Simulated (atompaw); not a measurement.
erbium: PAW (atompaw) pseudisation with LDA (PW92), scalar-relativistic reference atom.

atompaw 4.2.0.5 input, output lines left out:

```
Er 68
LDA-PW scalarrelativistic loggrid 2001 logderivrange -6 5 276
6 6 5 4 0 0
6 1 0
5 2 0.5
4 3 11.5
0 0 0
c
c
c
c
v
v
c
c
c
v
v
c
c
v
v
3
3.00 2.50 2.00 2.55
n
n
y
0.45
n
y
4.45
n
custom rrkj vanderbiltortho sinc
4 0 troulliermartins
1.80
3.00
1.95
3.00
3.00
3.00
0.95
0.95
```

All-electron outer shells of the reference configuration (LDA (PW92), scalar-relativistic, ld1.x):

| shell | level (eV) | outermost node (bohr) | outermost maximum (bohr) |
| --- | --- | --- | --- |
| 4p | -317.56 | 0.27 | 0.49 |
| 4d | -168.73 | 0.25 | 0.51 |
| 5s | -54.13 | 0.60 | 1.11 |
| 5p | -28.26 | 0.65 | 1.26 |
| 4f | -6.44 | – | 0.51 |
| 6s | -4.32 | 1.50 | 3.22 |
| 5d | -1.69 | 0.73 | 2.00 |
| 6p | -1.32 | 1.84 | 4.56 |

Results:

- Cutoffs needed: 230 Ry and over 300 Ry (the cutoffs (Ry, on a coarse ladder) from which the occupation-weighted sum of valence levels, in a spherical-Bessel basis at the reference potential, stays within 10 and 1 mRy of its value at 400 Ry)
- Ghost test: ghost state, extra bound levels that the all-electron valence spectrum of the same l lacks: d at -27.3 eV; a true bound ghost makes a file unfit for plane-wave use (spherical-Bessel basis up to 400 Ry, 20 bohr box)
- Lowest eigenvalue of the overlap operator: 0.32 (s channel)
- Overlap eigenvalues printed by atompaw (projector basis): 0.0889, 0.19, 0.474, 4.51, 43.2, 70.9, 941, 4.18e+03
- Share of each valence orbital outside the PAW sphere: 5s 0 %, 6s 71 %, 5p 1 %, 6p 92 %, 5d 43 %, 4f 0 %

Generation and tests took about 14 s on one core of a shared server CPU.
